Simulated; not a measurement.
Reactions of `[SiH3]N[SiH2][SiH2]Cl`.

Isolated molecules relaxed with PBE0-D4/def2-TZVP; ΔE leaves out vibrations. CBS: MP2 limit from def2 TZ/QZ plus the TZ coupled-cluster correction, frozen cores. This one scheme is used for every species, atoms too. Functionals use def2-TZVPP. Open shells (•) are unrestricted, without spin–orbit coupling. Spin–orbit coupling would lower the free atoms: a little for Cl, Si. Bonds to Ge are less sure, by a few kJ/mol each and by 10 to 20 or more in all where they break to atoms, as the def2 sets lack core-valence functions. Scalar relativity is left out up to krypton. Each species was taken in one conformer, which may not be the lowest.

```csv
reaction,CCSD(T)/CBS(def2) (kJ/mol)
`[SiH3]N[SiH2][SiH2]Cl` + NH₃ → `N[SiH2][SiH2]Cl` + `N[SiH3]`,?
`[SiH3]N[SiH2][SiH2]Cl` → `[SiH3]N[SiH3]` + `[SiH]Cl`,192
`[SiH3]N[SiH2][SiH2]Cl` + `C[NH][GeH2][Cl]` → `C[N]([SiH2]Cl)[GeH2][Cl]` + `[SiH3]N[SiH3]`,-75
`[SiH3]N[SiH2][SiH2]Cl` → Cl• + 8 H• + N• + 3 Si•,4052
`[SiH3]N[SiH2][SiH2]Cl` + `O[SiH](O)S` → `O[SiH](O)S[SiH3]` + `N[SiH2][SiH2]Cl`,?
`[SiH3]N[SiH2][SiH2]Cl` + H–F → `F[SiH2][SiH2]Cl` + `N[SiH3]`,?
`[SiH3]N[SiH2][SiH2]Cl` + `O[Si]1(O)CO1` → `O[Si]1(O[SiH3])CO1` + `N[SiH2][SiH2]Cl`,-49
`[SiH3]N[SiH2][SiH2]Cl` + `C[CH2][GeH2][Cl]` → `C[CH2][GeH]([SiH3])[Cl]` + `N[SiH2][SiH2]Cl`,35
`[SiH3]N[SiH2][SiH2]Cl` + `C=N` → `C=N[SiH2]N[SiH3]` + `[SiH3]Cl`,-53
`[SiH3]N[SiH2][SiH2]Cl` + `C=C=N` → `C=C=N[SiH2]Cl` + `[SiH3]N[SiH3]`,-75
```

Fill in the missing values. (Estimate.)

The program gave: `[SiH3]N[SiH2][SiH2]Cl` + NH₃ → `N[SiH2][SiH2]Cl` + `N[SiH3]`: +13.4 kJ/mol; `[SiH3]N[SiH2][SiH2]Cl` + `O[SiH](O)S` → `O[SiH](O)S[SiH3]` + `N[SiH2][SiH2]Cl`: -10.7 kJ/mol; `[SiH3]N[SiH2][SiH2]Cl` + H–F → `F[SiH2][SiH2]Cl` + `N[SiH3]`: -63.0 kJ/mol.

Largest T1 diagnostic: 0.015, for `C=C=N`.

Wall times of runs on species here (2 to 14 atoms): PBE0-D4/def2-TZVPP single point (21 runs), 0.15 to 14 s each on 2 to 4 threads, plus one NVIDIA H100 GPU for 2 of the runs; PBE0-D4/def2-TZVP vibrational analysis (16 runs), 1.2 s to 4 min each on 2 to 4 threads. They ran on various AMD EPYC, Arm Neoverse and Intel Xeon processors (where recorded). Some hosts and some GPUs were shared, so the times are rough. The program was a development build.
